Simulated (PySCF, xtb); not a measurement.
Ga(H)2(Me)(PH3) (CH8GaP), SMILES P.[CH3][GaH2] (of its parts, which are bonded in the computed structure), neutral, multiplicity 1.

Harmonic wavenumbers (cm⁻¹) from GFN2-xTB (xtb) at its own minimum, in rising order: 69, 79, 111, 121, 170, 212, 317, 449, 522, 531, 631, 664, 732, 1052, 1081, 1102, 1296, 1447, 1454, 1582, 1652, 2332, 2384, 2386, 2914, 2918, 2930.

### Question
What does r2SCAN-D4/def2-SVP (PySCF 2.14.0) give at its own minimum? (An estimate is asked for; the answer gives what the named calculation found.)

### Answer
80, 85, 112, 184, 203, 310, 396, 527, 554, 593, 722, 754, 766, 980, 1110, 1112, 1204, 1434, 1435, 1911, 1921, 2434, 2460, 2464, 3027, 3126, 3139. Paired by order, the mean absolute difference is 85 cm⁻¹ and the zero-point energies are 44.5 and 47.2 kcal/mol.
